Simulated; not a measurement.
A set of 12 reactions (group exchange), with CCSD(T)/CBS values in kJ/mol:

```csv
reaction,ΔE
`[AlH2]/[CH]=C/B[SiH3]` + `[AlH2][SiH3]` → `[SiH3][BH][AlH][SiH3]` + `C=[CH][AlH2]`,29.6
`CO[Si@H](Cl)[Si@H](O)Cl` + `C[SiH2]O` → `O[SiH2]C[SiH](O)Cl` + `CO[SiH2]Cl`,-43.4
`C[CH2][In]([F])[SH]` + `COC(O)Cl` → `C[CH2][In]([F])[Cl]` + `COC(O)S`,-22.1
`C#C[O][AlH][CH3]` + `C=CCl` → `C=[C](Cl)[AlH][CH3]` + `C#CO`,146.2
`N#C[SiH2]C#N` + `[GaH3]` → `N#C[SiH2][GaH2]` + `C#N`,1.0
`CC[NH][GaH2]` + `NC[O][SbH2]` → `[GaH2][O][SbH2]` + `CCNCN`,-19.5
`O[SiH](O)[SiH](Cl)Cl` + `C=C[SiH3]` → `O[SiH](O)/C=C/[SiH3]` + `Cl[SiH2]Cl`,-13.7
`[CH3][GeH]([CH3])[C]#N` + `CC#CCC` → `[CH3][Ge]([CH3])([CH3])[C]#N` + `C#CCC`,-21.1
`OB/C=[N]/[GeH3]` + `FCS` → `OBC(F)S` + `C=[N][GeH3]`,-2.8
`N[SiH](F)[O][SnH3]` + `BCl` → `N[SiH](F)BCl` + `[OH][SnH3]`,168.0
`C#C[O][SbH2]` + `C=CS[SiH2]C` → `C[SiH2][S][SbH2]` + `C#COC=C`,-18.1
`C=CC[SiH](OC)OC` + `ClBCl` → `C=CCB(Cl)Cl` + `CO[SiH2]OC`,-3.0
```

Computed with an electronic-structure code on PBE0-D4/def2-TZVP structures; ΔE is electronic, products minus reactants. CBS: MP2 limit from def2 TZ/QZ plus the TZ coupled-cluster correction, frozen cores. This one scheme is used for every species. Double bonds are as drawn, so ΔE can hold a change between cis and trans. Functionals use def2-TZVPP. B3LYP here is the variant with VWN-RPA as its local correlation; programs differ in this. def2 core potentials past Kr. For Ga, Ge, In, Sb, Sn outer-core shells are correlated without core-valence functions, which leaves a few kJ/mol of doubt a bond. Scalar relativity is left out up to krypton. One conformer a species, not always the lowest.

(1) Give the mean, mean absolute and largest difference (level minus CCSD(T)/CBS, kJ/mol) for: r2SCAN-D4, PBE0-D4, B3LYP-D4, B2PLYP, PBE, r2SCAN, B3LYP, SCS-MP2/def2-TZVPP, CCSD(T)/def2-TZVPP, HF/def2-QZVPP, SCS-MP2/def2-QZVPP, HF/CBS(def2), MP2/CBS(def2), CCSD/CBS(def2). (An estimate is asked.)

The largest T1 diagnostic in the set is 0.016, for `[GaH2][O][SbH2]` (customary mark 0.02).

CCSD(T)/CBS is a level of theory with its own doubt, and the functionals carry their triple-zeta basis error, so these figures describe this set and don't rank the functionals.

Answers

(1) The calculation gave: 
```csv
level,mean,mean absolute,largest
r2SCAN-D4,1.5,3.3,7.1
PBE0-D4,0.1,5.9,-15.4
B3LYP-D4,2.7,3.5,7.4
B2PLYP,2.5,3.3,7.2
PBE,1.0,9.1,-28.7
r2SCAN,1.5,3.3,8.1
B3LYP,3.2,4.7,12.3
SCS-MP2/def2-TZVPP,1.7,4.9,11.2
CCSD(T)/def2-TZVPP,0.2,1.3,2.3
HF/def2-QZVPP,3.5,9.6,22.0
SCS-MP2/def2-QZVPP,1.7,4.8,10.8
HF/CBS(def2),3.5,9.8,22.3
MP2/CBS(def2),0.7,3.2,8.0
CCSD/CBS(def2),0.1,1.2,2.6
```

Wall-clock times of runs on species here (3 to 20 atoms): PBE0-D4/def2-TZVPP single point (48 runs), 0.3 to 29 s each on 2 to 4 threads, plus one NVIDIA H100 GPU for 5 of the runs; r2SCAN-D4/def2-TZVPP single point (48 runs), 0.6 to 48 s each on 2 to 4 threads, plus one NVIDIA H100 GPU for 5 of the runs; PBE0-D4/def2-TZVP relaxation (48 runs), 1.3 s to 4.1 min each on 2 to 4 threads, plus one NVIDIA H100 GPU for 7 of the runs; PBE0-D4/def2-TZVP vibrational analysis (33 runs), 3.1 s to 6.2 min each on 2 to 4 threads, plus one NVIDIA H100 GPU for one of the runs. They ran on various AMD EPYC, Arm Neoverse and Intel Xeon processors (where recorded). Some hosts and some GPUs were shared, and the program was a development build.
